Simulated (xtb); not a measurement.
BaCl2 (SMILES [Cl][Ba][Cl]), singlet, geometry from GFN2-xTB (such geometries of metal compounds can be far from the true shape).

Here is a job for xtb.
```
$ xtb mol.xyz --gfn 1 --vomega --json

# file mol.xyz
3

Ba     0.29970232     0.35674088     0.39460706
Cl     0.97266002    -0.25073526    -2.06809506
Cl    -1.95991471    -0.92441117     0.76821298
```

Problem. What does this run give for the vertical ionisation energy (with the method's empirical shift), vertical electron affinity (with the method's empirical shift)?

Solution. 
```json
{
  "vertical ionisation energy (with the method's empirical shift)": "9.58 eV",
  "vertical electron affinity (with the method's empirical shift)": "1.01 eV"
}
```
